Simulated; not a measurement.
The gradient vanishes at this geometry of CH5Si2 (charge -1).

```xyz
8

Si     1.0373     0.3088    -0.4292
C      2.4936    -0.4047     0.1757
Si    -1.2700     0.0412     0.0842
H      1.1011     1.3452    -1.5281
H      2.3067    -1.1497     0.9797
H     -1.7895    -1.3682    -0.1043
H     -1.6237     0.3377     1.5259
H     -2.2557     0.8897    -0.7038
```
Charge -1, spin multiplicity 1.

Problem. A frequency calculation with PBE-D3(BJ)/def2-TZVPD, restricted as run follows. What does it show?

Solution. First-order saddle, 86i cm⁻¹. Vibrational wavenumbers (cm⁻¹): 86i, 149, 206, 345, 436, 446, 628, 740, 802, 857, 898, 916, 926, 2013, 2050, 2053, 2059, 2928. The lowest imaginary mode moves mainly H8, H6, H7, H4, H5. Stepping along it and relaxing lowers the energy by 0.52 kcal/mol: the bonds are kept (that point against this one: another conformation, C–Si–Si–H torsions 0/119° against 59/180°), and the point group is then Cs (minimum). The finite-difference Hessian keeps the D3 coordination weights fixed. Another start of this set ends 42.1 kcal/mol lower than the final point ([H]/[Si-]=[SiH]/C; Cs).
